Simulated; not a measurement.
Values are calculated unless marked as measured or tabulated.
The mean radii <r> (bohr) of the occupied orbitals of an atom or ion are listed with their occupations. Code: a radial shooting solver on a logarithmic mesh with Libxc functionals. Model: Dirac Kohn-Sham, PBEsol, spin-unpolarised, spherical densities, point nucleus.

orbital      occ.      <r>
1s1/2           2  0.01197
2s1/2           2  0.04937
2p1/2           2  0.03949
2p3/2           4  0.05089
3s1/2           2   0.1286
3p1/2           2   0.1202
3p3/2           4   0.1400
3d3/2           4   0.1201
3d5/2           6   0.1258
4s1/2           2   0.2662
4p1/2           2   0.2619
4p3/2           4   0.2937
4d3/2           4   0.2822
4d5/2           6   0.2907
4f5/2     1.28571   0.2636
4f7/2     1.71429   0.2673
5p1/2    0.333333   0.4749
5p3/2    0.666667   0.5178

Name the element and its charge. Open shells, if any, are shared by 2j + 1.

Answer. Z = 100, fermium, charge +50: Fm50+ in [Kr] 4d10 4f3 5p1. The 1s radius gives Z: for a bare nucleus <r> = (2 gamma + 1)/(2Z) with gamma = sqrt(1 - (Z/c)^2), 0.01184 bohr for Z = 100, and screening makes it slightly larger (0.01197 here). The occupations add up to 50, and the charge is Z minus that.

Time and hardware: the run behind this took 0.18 s of wall time on one thread (processor not recorded).
